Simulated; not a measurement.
A nudged elastic band was laid between two geometries of C5H10OSi (17 atoms, charge 0, multiplicity 1).

Method: RKS PBE0-D4/STO-3G.

```
movable images  : 5
climbing image  : yes
spring          : 5.0 eV/Å²
optimiser       : quadratic models (default)
start path      : through a guess of the saddle point
force threshold : 0.05 eV/Å
iteration limit : 60
end points      : relaxed
```

Image 0:

```xyz
17
Properties=species:S:1:pos:R:3
C -2.743 -0.672 -0.592
C -1.548 -0.697 -0.708
C -0.072 -0.693 -0.824
C 0.567 -1.748 0.124
Si 0.579 1.068 -0.495
C 0.014 1.602 1.206
O 2.277 1.130 -0.668
H -3.814 -0.652 -0.495
H 0.191 -0.964 -1.861
H 0.198 -2.755 -0.108
H 0.326 -1.532 1.173
H 1.660 -1.751 0.010
H 0.059 1.948 -1.514
H -1.075 1.528 1.282
H 0.296 2.639 1.411
H 0.443 0.976 1.993
H 2.625 0.571 0.106
```

Image 6:

```xyz
17
Properties=species:S:1:pos:R:3
C -2.105 -1.051 -2.144
C -1.202 -0.911 -1.366
C -0.101 -0.713 -0.394
C -0.274 -1.646 0.840
Si -0.007 1.115 0.132
C 1.540 1.337 1.164
O -0.044 2.166 -1.211
H -2.912 -1.176 -2.845
H 0.846 -0.985 -0.892
H -0.314 -2.698 0.530
H -1.201 -1.413 1.378
H 0.569 -1.524 1.533
H -1.180 1.440 0.909
H 1.475 0.756 2.089
H 1.679 2.386 1.442
H 2.437 1.011 0.630
H 0.774 1.906 -1.754
```

Q: What changes between the two ends?

A: No bond is made or broken. The dihedral H9–C3–Si5–H13 goes from 54 to -174°.

Q: What energy profile does the band end with?

A: The run converged. The highest image is number 3 of 0 to 6, 0.092 eV above the first end and 0.062 eV above the last; the last end lies 0.030 eV above the first. A vibrational analysis at the climbing image gives one clearly imaginary mode, 42i cm⁻¹: a first-order saddle point. Limits of this set-up: minimal basis.

```
image  path coordinate (Å)  energy (eV)  dihedral H9–C3–Si5–H13 (°)
    0                 0.00        0.000                          54
    1                 1.44        0.023                          76
    2                 2.89        0.067                          98
    3                 4.33        0.092                         121
    4                 5.69        0.075                         143
    5                 7.04        0.043                         165
    6                 8.39        0.030                        -174
```

Q: What is the geometry of the highest image?

A: 
```xyz
17
Properties=species:S:1:pos:R:3:forces:R:3
C -2.573 -0.960 -1.644 0.00 0.01 0.00
C -1.464 -0.856 -1.199 -0.02 -0.01 0.00
C -0.105 -0.710 -0.627 0.03 0.00 0.02
C 0.049 -1.595 0.644 -0.02 0.01 -0.01
Si 0.295 1.140 -0.330 0.00 0.00 0.01
C 0.798 1.410 1.453 0.00 0.00 0.00
O 1.507 1.661 -1.417 -0.01 -0.01 0.01
H -3.567 -1.049 -2.048 0.00 -0.01 0.00
H 0.613 -1.082 -1.379 0.00 0.00 -0.01
H -0.157 -2.647 0.408 0.00 0.00 0.00
H -0.649 -1.280 1.430 0.00 -0.01 0.00
H 1.070 -1.526 1.042 0.00 0.00 0.00
H -0.863 1.942 -0.643 0.00 0.00 0.00
H -0.008 1.121 2.133 0.00 0.00 -0.01
H 1.019 2.467 1.632 0.00 0.00 0.00
H 1.686 0.833 1.725 0.00 0.00 0.00
H 2.330 1.133 -1.140 0.00 0.00 0.00
```

Q: What are the harmonic wavenumbers there?

A: 42i, 140, 148, 179, 218, 234, 250, 298, 303, 343, 475, 566, 712, 746, 774, 789, 824, 881, 896, 962, 1008, 1045, 1101, 1181, 1218, 1270, 1363, 1451, 1526, 1587, 1694, 1703, 1708, 1712, 2450, 2712, 3360, 3364, 3376, 3532, 3538, 3539, 3540, 3732, 3818 cm⁻¹.

Run time: 3.4 min on 1 thread of Arm Neoverse V1, on a shared host, peak memory 0.14 GiB.
